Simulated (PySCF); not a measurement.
Someone meant to run CAMB3LYP/6-31G, TDA in PySCF on C2H7NSi, singlet, geometry from GFN2-xTB.

Input for PySCF:
```python
from pyscf import gto, scf, dft, tdscf

mol = gto.M(
    atom='''
Si   -1.200601    0.245983    0.796325
H    -1.904151    1.083165   -0.221202
N     0.215217   -0.051973   -0.125875
C     1.281674   -0.850780    0.409531
C     0.507150    0.418173   -1.454439
H     1.465959   -1.730905   -0.219430
H     2.214846   -0.275623    0.460116
H     1.023684   -1.185963    1.411659
H     1.417227    1.031091   -1.457890
H     0.667893   -0.425060   -2.137842
H    -0.316516    1.018982   -1.833386
''',
    basis='6-31g',
    charge=0,
    spin=0,
    verbose=4,
)

mf = dft.RKS(mol)
mf.xc = 'camb3lyp'
mf.kernel()
td = mf.TDA()
td.nstates = 5
td.max_cycle = 1
td.kernel()
td.analyze()
```

What the program printed (banner, timings and long lists left out):

```
eigh lindep = 1e-12
eigh level_shift = 0
eigh max_cycle = 1

TD-SCF states [0, 1, 2, 3, 4] not converged.
Excitation energies (eV)
[3.71423082 6.35758162 7.19698575 7.42206909 7.51773714]

** Singlet excitation energies and oscillator strengths **
Excited State   1:      3.71423 eV    333.81 nm  f=0.1059
      20 -> 21        0.70459
Excited State   2:      6.35758 eV    195.02 nm  f=0.1544
      19 -> 21       -0.52506
      20 -> 22       -0.47362
Excited State   3:      7.19699 eV    172.27 nm  f=0.0453
      18 -> 21        0.70473
Excited State   4:      7.42207 eV    167.05 nm  f=0.0015
      19 -> 22       -0.70683
Excited State   5:      7.51774 eV    164.92 nm  f=0.9327
      19 -> 21       -0.47362
      20 -> 22        0.52506

** Transition electric dipole moments (AU) **
state          X           Y           Z        Dip. S.      Osc.
  1         0.4559      0.8859      0.4137      1.1639      0.1059
  2         0.2953      0.2732     -0.9106      0.9910      0.1544
  3         0.2142      0.4164      0.1944      0.2571      0.0453
  4        -0.0388     -0.0752     -0.0351      0.0084      0.0015
  5         2.0371     -0.8136     -0.5025      5.0642      0.9327

** Transition velocity dipole moments (imaginary part, AU) **
state          X           Y           Z        Dip. S.      Osc.
  1         0.0661      0.1284      0.0600      0.0245      0.1194
  2        -0.0364      0.0718     -0.1138      0.0194      0.0555
  3         0.0403      0.0783      0.0366      0.0091      0.0229
  4        -0.0280     -0.0543     -0.0254      0.0044      0.0107
  5         0.3349     -0.1442     -0.0602      0.1366      0.3296

** Transition magnetic dipole moments (imaginary part, AU) **
state          X           Y           Z
  1         1.1623     -0.6494      0.1099
  2         0.4882      0.9486      0.4430
  3         0.1105     -0.6250      1.2168
  4        -0.1093      0.3308     -0.5878
  5        -0.5393     -1.0480     -0.4894
```

Q: Why isn't this the intended calculation, and what should change?

A: td.max_cycle is too small. The run doesn't converge: `TD-SCF states [0, 1, 2, 3, 4] not converged.`. Mend: leave the default.
```diff
 td.nstates = 5
-td.max_cycle = 1
 td.kernel()
```
The mended run converges to excitation energies of 3.59, 5.75, 6.80, 7.07 and 7.35 eV. The ground-state SCF energy, -424.48014 Eh, is converged and the same in both runs.
